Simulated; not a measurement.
H$_{7}$NSi$_{3}$ (`[SiH]N([SiH3])[SiH3]`). Charge 0, multiplicity 1.

Cartesian coordinates in Å:
```
Si 1.3554 1.6931 -0.2805
N 0.2956 0.3267 -0.1773
Si -0.0575 -0.6471 -1.5854
Si -0.4249 -0.0684 1.3730
H 1.2243 2.0588 1.2125
H 0.6920 -0.0730 -2.7303
H -1.5159 -0.6312 -1.8707
H 0.3598 -2.0549 -1.3564
H 0.6247 -0.3788 2.3734
H -1.2719 1.0489 1.8559
H -1.2816 -1.2742 1.1858
```

Task: What are the harmonic wavenumbers in cm⁻¹ at PBE0-D4/def2-TZVP (finite differences of forces, unscaled)? (Estimate.)

Result: The calculation gave: 125, 144, 170, 190, 206, 393, 492, 642, 683, 688, 729, 822, 937, 938, 940, 948, 950, 965, 1006, 1033, 1946, 2199, 2225, 2226, 2239, 2242, 2244.

Task: Is this a minimum?

Result: Yes, all 27 modes are real.

Task: Give the ideal-gas thermochemistry at 298.15 K and 1 bar (rigid rotor, harmonic oscillator; point group Cs, symmetry number 1).

Result: Zero-point energy 169.4 kJ/mol; H(298) − E = 191.2 kJ/mol; entropy 350.4 J/(mol·K), of which translation 166.9, rotation 114.1, vibration 69.3; G(298) − E = 86.7 kJ/mol.

Wall times of runs on this molecule (11 atoms): PBE0-D4/def2-TZVP relaxation, 13 s; PBE0-D4/def2-TZVP vibrational analysis, 94 s. They ran on one NVIDIA H100 GPU, with 2 threads of AMD EPYC 7R13. The hosts and some GPUs were shared with other jobs. The program was a development build.
